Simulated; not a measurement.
Question: Cm30+, 66 electrons, occupied as [Kr] 4d10 4f14 5s2 5p3 6p1 (not the ground configuration). All-electron calculation, scalar-relativistic Kohn-Sham, PBE, spin-polarised, spherical densities, finite nucleus; open shells are filled with parallel spins first (spin-orbit coupling, left out, can overturn this in heavy ions); Fermi nuclear charge, rms radius 5.8153 fm. Program: a radial shooting solver on a logarithmic mesh with Libxc functionals. Some entries of the table are withheld. Estimate them.

orbital,occ.,eigenvalue (eV),<1/r> (bohr^-1),<r> (bohr)
1s up,1,-129590.8,132.6,0.01280
1s down,1,-129589.5,132.6,0.01280
2s up,1,-25350.95,31.30,0.05370
2s down,1,-25350.27,31.30,0.05370
2p up,3,-20907.93,25.52,0.05063
2p down,3,-20906.90,25.52,0.05063
3s up,1,-7127.842,11.51,0.1385
3s down,1,-7127.025,11.51,0.1385
3p up,3,-5905.274,9.896,0.1436
3p down,3,-5904.379,9.896,0.1436
3d up,5,-4913.608,9.135,0.1309
3d down,5,-4912.738,9.135,0.1309
4s up,1,-2473.369,5.070,0.2969
4s down,1,-2471.932,5.070,0.2969
4p up,3,-2070.699,4.424,0.3205
4p down,3,-2069.128,4.426,0.3203
4d up,5,-1690.663,4.013,0.3297
4d down,5,-1688.875,4.017,0.3293
4f up,7,-1299.583,3.697,0.3179
4f down,7,-1297.739,3.703,0.3172
5s up,1,-1142.675,2.497,0.5735
5s down,1,-1134.458,2.506,0.5724
5p up,3,-996.9902,(1),0.6241
5p down,0,-988.2464,(2),0.6238
6p up,1,(3),1.353,1.033
6p down,0,(4),1.357,1.032

Answer: 
(1) 5p up <1/r> (bohr^-1): 2.227
(2) 5p down <1/r> (bohr^-1): 2.230
(3) 6p up eigenvalue (eV): -595.4350
(4) 6p down eigenvalue (eV): -588.3382

Run time: the run behind this took 0.25 s on one thread (processor not recorded).
